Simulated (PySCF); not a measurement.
In(Cl)2(OH)(NH3) (Cl2H4InNO), SMILES N.[OH][In]([Cl])[Cl] (of its parts, which are bonded in the computed structure), neutral, multiplicity 1. Atoms are numbered in the order given.

```xyz
9

In    -0.1845    -0.1235     0.0000
Cl     0.0785     1.0899     2.0231
Cl     0.0785     1.0899    -2.0231
O     -1.2185    -1.8536     0.0000
H     -2.1778    -1.7364     0.0000
N      1.7470    -1.3789     0.0000
H      1.4308    -2.3525     0.0000
H      2.3196    -1.2172    -0.8310
H      2.3196    -1.2172     0.8310
```

Coordinates come from a B3LYP-D3(BJ)/def2-SVP optimisation. The structure was generated by enumeration; whether it is a known compound was not checked. The def2 effective core potentials stand for the cores of In; spin–orbit coupling is left out. One conformer was computed; it need not be the lowest.

These are HF/def2-TZVP (PySCF) values and carry that method's errors.

Atomic charges (e):

| atom | Mulliken | Löwdin |
|---|---|---|
| In1 | 1.34 | -0.08 |
| Cl2 | -0.51 | -0.02 |
| Cl3 | -0.51 | -0.02 |
| O4 | -0.85 | -0.42 |
| H5 | (withheld) | 0.16 |
| N6 | (withheld) | -0.15 |
| H7 | (withheld) | 0.19 |
| H8 | (withheld) | 0.18 |
| H9 | (withheld) | 0.18 |

Some entries are withheld; supply them. (The exact figures need the calculation; the answer reports its results.)


- H5, Mulliken: 0.33
- N6, Mulliken: -0.74
- H7, Mulliken: 0.32
- H8, Mulliken: 0.30
- H9, Mulliken: 0.30
